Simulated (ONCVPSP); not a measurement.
**Plane-wave convergence, ONCV potential for Th**

thorium, optimised norm-conserving Vanderbilt (ONCV), made with ONCVPSP 4.0.1 (PBE, scalar-relativistic). Core [Xe] 4f14 5d10, reference 5f1 6s2 6p6 6d1 7s2. Waves: 6s+7s: rc 2.95 bohr, ncon 4, nbas 8, qcut 4.1 1/bohr, 3 projectors, debl 2 Ha; 6p: rc 2.90 bohr, ncon 4, nbas 8, qcut 3.7 1/bohr, 2 projectors, debl 2.5 Ha; 6d: rc 3.80 bohr, ncon 3, nbas 7, qcut 4.1 1/bohr, 2 projectors, debl 3.8 Ha; 5f: rc 1.60 bohr, ncon 5, nbas 10, qcut 8.9 1/bohr, 2 projectors, debl 3.3 Ha. Local part: polynomial inside 1.55 bohr (lpopt 4, dvloc0 -1 Ha). Core correction: Teter function, fcfact 4.75, rcfact 1.45.

Task: For each optimised wave give the share of its norm inside rc, the residual kinetic energy above qcut (Ha) and the cutoffs (Ha) for errors of 10, 1, 0.1 and 0.01 mHa per electron.

Result:

```json
{"wave": "6s", "norm inside rc": "0.989", "residual KE": "1.7e-06", "10 mHa": "2.0", "1 mHa": "4.5", "0.1 mHa": "6.3", "0.01 mHa": "7.4"}
{"wave": "7s", "norm inside rc": "0.169", "residual KE": "1.1e-05", "10 mHa": "1.8", "1 mHa": "5.0", "0.1 mHa": "6.9", "0.01 mHa": "9.4"}
{"wave": "s projector 3", "norm inside rc": "0.168", "residual KE": "5.0e-04", "10 mHa": "5.7", "1 mHa": "7.7", "0.1 mHa": "15.0", "0.01 mHa": "31.9"}
{"wave": "6p", "norm inside rc": "0.925", "residual KE": "8.9e-06", "10 mHa": "3.2", "1 mHa": "4.2", "0.1 mHa": "5.2", "0.01 mHa": "6.1"}
{"wave": "p projector 2", "norm inside rc": "0.173", "residual KE": "3.6e-04", "10 mHa": "3.7", "1 mHa": "4.4", "0.1 mHa": "19.4", "0.01 mHa": "32.2"}
{"wave": "6d", "norm inside rc": "0.674", "residual KE": "4.2e-09", "10 mHa": "3.0", "1 mHa": "4.2", "0.1 mHa": "5.3", "0.01 mHa": "6.2"}
{"wave": "d projector 2", "norm inside rc": "0.186", "residual KE": "4.2e-05", "10 mHa": "5.6", "1 mHa": "6.4", "0.1 mHa": "7.9", "0.01 mHa": "17.9"}
{"wave": "5f", "norm inside rc": "0.533", "residual KE": "2.9e-04", "10 mHa": "30.2", "1 mHa": "36.2", "0.1 mHa": "70.0", "0.01 mHa": "157.9"}
{"wave": "f projector 2", "norm inside rc": "0.111", "residual KE": "1.4e-03", "10 mHa": "33.4", "1 mHa": "40.6", "0.1 mHa": "111.1", "0.01 mHa": "190.1"}
```

The occupied waves need 36 Ha and 70 Ha for 1 and 0.1 mHa. Note: no bound ghost flagged; GHOST(+) flagged for s at 76.8 eV, p at 85.4 eV, d at 157.5 eV. 1 of 4 tests not solved or not reliable.

The ONCVPSP run behind this needed 10 s of wall time on one thread (processor not recorded).
